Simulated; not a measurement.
Reactions of C$_{3}$H$_{9}$FSi (`FCCC[SiH3]`).

Program: an electronic-structure code. Geometries: PBE0-D4/def2-TZVP. ΔE: electronic, gas phase. CCSD(T)/CBS is the MP2 limit (def2-TZVPP, def2-QZVPP) plus CCSD(T) − MP2 in def2-TZVPP, frozen cores. This one scheme is used for every species. Double bonds are as drawn, so ΔE can hold a change between cis and trans. Elements past krypton have def2 core potentials. For In, Sn outer-core shells are correlated without core-valence functions, which leaves a few kJ/mol of doubt a bond. Each species was taken in one conformer, which may not be the lowest.

Order these by ΔE at CCSD(T)/CBS, lowest first. (Best estimate.)
A. `FCCC[SiH3]` + `C/C=C\F` → `C/C=C(\F)CF` + `CC[SiH3]`
B. `FCCC[SiH3]` + `[OH][In]([F])[F]` → `[F][In]([F])[O][SiH3]` + `CCCF`
C. `FCCC[SiH3]` + `N#CO` → `N#COCF` + `CC[SiH3]`
D. `FCCC[SiH3]` + `COB(O)O` → `OB(O)O[SiH3]` + `CCCCF`
E. `FCCC[SiH3]` + `[SH][SnH3]` → `[SiH3][CH2][SnH2][SH]` + `CCF`
F. `FCCC[SiH3]` → `CC[SiH](C)F`
G. `FCCC[SiH3]` + `CCS` → `CCS[SiH3]` + `CCCF`
H. `FCCC[SiH3]` + NH₃ → `NCCCF` + SiH₄

F (-266.1 kJ/mol), D (-153.5 kJ/mol), B (-106.2 kJ/mol), G (-64.1 kJ/mol), E (-50.4 kJ/mol), A (-2.3 kJ/mol), C (+32.1 kJ/mol), H (+70.7 kJ/mol).

Largest T1 diagnostic: 0.018, for `[OH][In]([F])[F]`.

Wall times of runs on species here (4 to 14 atoms): PBE0-D4/def2-TZVPP single point (21 runs), 0.45 to 7.5 s each; PBE0-D4/def2-TZVP vibrational analysis (17 runs), 7.5 s to 6.6 min each. They ran on 2 to 4 threads of various AMD EPYC, Arm Neoverse and Intel Xeon processors (where recorded). Some hosts were shared, so the times are rough. The program was a development build.
